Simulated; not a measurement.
Question: Spin polarisation of the 3d4 shell in Mn3+. Start: [Ar] 3d(up 2, down 2); electrons of 3d are moved from spin down to spin up, other shells keep equal spins. All-electron calculation, non-relativistic Kohn-Sham, r2SCAN, spin-polarised, spherical densities, point nucleus; meta-GGA in the generalised Kohn-Sham scheme. Program: a radial shooting solver on a logarithmic mesh with Libxc functionals. Estimate the energy gained and the exchange splitting at a moment of 4 Bohr magnetons.

Answer: At moment 4 the spin-polarisation energy is -5.964 eV and the 3d exchange splitting 6.148 eV, that is 1.537 eV per Bohr magneton; E = -I m^2/4 would give I = 1.491 eV.

Of two timed runs behind this, the shorter took 0.09 s of wall time and the longer 0.15 s, on one thread (processor not recorded).
